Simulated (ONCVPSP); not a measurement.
# Cutoff test, zirconium (Zr), ONCV

ONCVPSP 4.0.1 input, shortened (lines: element, Z, core and valence counts, functional; n l f; lmax; l rc ep ncon nbas qcut; lloc lpopt rc5 dvloc0; l nproj debl; icmod fcfact rcfact), PBE, fully relativistic:

```
  Zr 40.00    7    3        4      upf
    1    0    2.00
    2    0    2.00
    2    1    6.00
    3    0    2.00
    3    1    6.00
    3    2   10.00
    4    0    2.00
    4    1    6.00
    4    2    2.00
    5    0    1.00
    2
    0    3.30    0.00    3    6    2.40
    1    2.20    0.00    3    8    6.30
    2    2.70    0.00    4    9    7.10
    4    3    1.75    0.00
    0    2    2.30
    1    2    2.00
    2    2    1.30
    1    0.15    0.00
```

Open shells are filled in proportion to 2j + 1.

**Question.** For each optimised wave give the share of its norm inside rc, the residual kinetic energy above qcut (Ha) and the cutoffs (Ha) for errors of 10, 1, 0.1 and 0.01 mHa per electron.

**Answer.**

```tsv
wave	norm inside rc	residual KE	10 mHa	1 mHa	0.1 mHa	0.01 mHa
5s	0.498	1.0e-04	1.4	2.2	3.0	8.3
s projector 2	0.185	1.2e-01	7.2	12.1	21.8	45.8
4p j=3/2	0.934	9.9e-09	7.8	10.3	12.5	14.3
p projector 2 j=3/2	0.110	1.3e-07	6.7	9.1	11.0	12.8
4p j=1/2	0.942	6.7e-09	8.2	10.7	13.0	15.2
p projector 2 j=1/2	0.115	9.4e-08	7.0	9.6	11.7	13.3
4d j=5/2	0.764	6.8e-10	9.8	13.1	15.9	18.4
d projector 2 j=5/2	0.183	3.3e-09	10.4	13.9	16.9	19.4
4d j=3/2	0.770	6.9e-10	9.9	13.2	16.0	18.5
d projector 2 j=3/2	0.184	3.5e-09	10.4	13.9	17.0	19.5
```

The occupied waves need 13 Ha and 16 Ha for 1 and 0.1 mHa. Note: no bound ghost flagged; GHOST(+) flagged for s at 16.0 eV. 1 of 4 tests not solved or not reliable.

Cost: the ONCVPSP run behind this took 4.7 s (wall time) on one thread (processor not recorded).
